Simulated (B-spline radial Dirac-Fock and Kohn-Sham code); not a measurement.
**Magnetic form factor of the 3d shell of Ra⁶⁶⁺**

System: the Ra⁶⁶⁺ ion, configuration [Ar] 3d4.

Model: configuration-average Dirac-Fock orbitals. Program: a radial finite-basis atomic code. ⟨j_K⟩ is the integral of the 3d radial density with the spherical Bessel function j_K(4πsr), s = sin θ/λ.

| s (Å⁻¹) | ⟨j0⟩ | ⟨j2⟩ | ⟨j4⟩ |
| --- | --- | --- | --- |
| 0 | 1.0000 | 0.0000 | 0.0000 |
| 0.04 | 0.9997 | 0.0001 | 0.0000 |
| 0.05 | 0.9996 | 0.0002 | 0.0000 |
| 0.06 | 0.9994 | 0.0002 | 0.0000 |
| 0.08 | 0.9990 | 0.0004 | 0.0000 |
| 0.09 | 0.9987 | 0.0005 | 0.0000 |
| 0.11 | 0.9981 | 0.0008 | 0.0000 |
| 0.14 | 0.9969 | 0.0012 | 0.0000 |
| 0.17 | 0.9954 | 0.0018 | 0.0000 |
| 0.2 | 0.9937 | 0.0025 | 0.0000 |
| 0.24 | 0.9909 | 0.0036 | 0.0000 |
| 0.29 | 0.9868 | 0.0053 | 0.0000 |
| 0.36 | 0.9797 | 0.0081 | 0.0000 |
| 0.43 | 0.9712 | 0.0114 | 0.0001 |
| 0.52 | 0.9582 | 0.0166 | 0.0001 |
| 0.63 | 0.9393 | 0.0240 | 0.0002 |
| 0.76 | 0.9128 | 0.0342 | 0.0005 |
| 0.93 | 0.8724 | 0.0496 | 0.0011 |
| 1.12 | 0.8203 | 0.0689 | 0.0022 |
| 1.36 | 0.7466 | 0.0951 | 0.0045 |

Radial moments of the shell: ⟨r²⟩ = 0.02142, ⟨r⁴⟩ = 0.0007668, ⟨r⁶⟩ = 4.129e-05 in powers of bohr.

Values without a named source are computed, but for edge energies of neutral atoms, which are taken from tables.
